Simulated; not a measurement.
Results of a calculation; reference values are marked as such.
Species: neutral flerovium. Configuration: [Rn] 5f14 6d10 7s2 7p2 (a chosen configuration; the ground configuration is not known). Code: a radial shooting solver on a logarithmic mesh with Libxc functionals. Model: Dirac Kohn-Sham, BLYP, spin-unpolarised, spherical densities, finite nucleus; open shells are shared between the two j in proportion to 2j + 1; Fermi nuclear charge, rms radius 6.1 fm (estimated from 0.836 A^(1/3) + 0.57 fm).

Normalised radial functions P(r) = r R(r) (large component), r in bohr:

r,6p3/2,7s1/2
0.001004,0.0035,0.0617
0.001178,0.0046,0.0656
0.001393,0.0062,0.0694
0.001635,0.0082,0.0727
0.001934,0.0109,0.0756
0.002269,0.0143,0.0775
0.002685,0.0190,0.0783
0.00315,0.0247,0.0777
0.003727,0.0324,0.0750
0.004373,0.0416,0.0701
0.005173,0.0538,0.0621
0.006071,0.0682,0.0512
0.007182,0.0864,0.0362
0.008428,0.1069,0.0182
0.00997,0.1315,-0.0041
0.0117,0.1573,-0.0279
0.01384,0.1853,-0.0540
0.01637,0.2116,-0.0787
0.01921,0.2314,-0.0976
0.02273,0.2411,-0.1084
0.02667,0.2339,-0.1058
0.03155,0.2022,-0.0859
0.03702,0.1443,-0.0491
0.0438,0.0531,0.0056
0.05139,-0.0565,0.0651
0.0608,-0.1789,0.1207
0.07135,-0.2761,0.1497
0.0844,-0.3230,0.1374
0.09904,-0.2851,0.0776
0.1172,-0.1458,-0.0250
0.1375,0.0602,-0.1299
0.1626,0.2878,-0.1992
0.1909,0.4265,-0.1850
0.2258,0.4033,-0.0733
0.2649,0.1937,0.0901
0.3134,-0.1584,0.2395
0.3678,-0.4788,0.2771
0.4351,-0.6275,0.1627
0.5147,-0.4783,-0.0696
0.604,-0.0864,-0.2953
0.7145,0.4372,-0.4130
0.8384,0.8650,-0.3444
0.9918,1.1025,-0.0970
1.164,1.0953,0.2243
1.377,0.9038,0.5395
1.616,0.6453,0.7371
1.911,0.3886,0.8017
2.243,0.2068,0.7415
2.653,0.0904,0.5967
3.114,0.0346,0.4310
3.683,0.0103,0.2707
4.322,0.0026,0.1535
5.113,0.0005,0.0732
6,0.0001,0.0310
7.098,0.0000,0.0104
8.329,0.0000,0.0030
9.853,0.0000,0.0006
11.56,0.0000,0.0001
13.68,0.0000,0.0000

6p3/2: eigenvalue -66.639 eV, 4 radial nodes at r = 0.0475, 0.132, 0.292, 0.622 bohr, <r> = 1.17 bohr, 90 % of the charge inside 1.66 bohr. 7s1/2: eigenvalue -15.077 eV, 6 radial nodes at r = 0.00968, 0.0431, 0.113, 0.243, 0.492, 1.04 bohr, <r> = 2.18 bohr, 90 % of the charge inside 3.17 bohr.

The run behind this took 0.26 s (wall time) on one thread (processor not recorded).
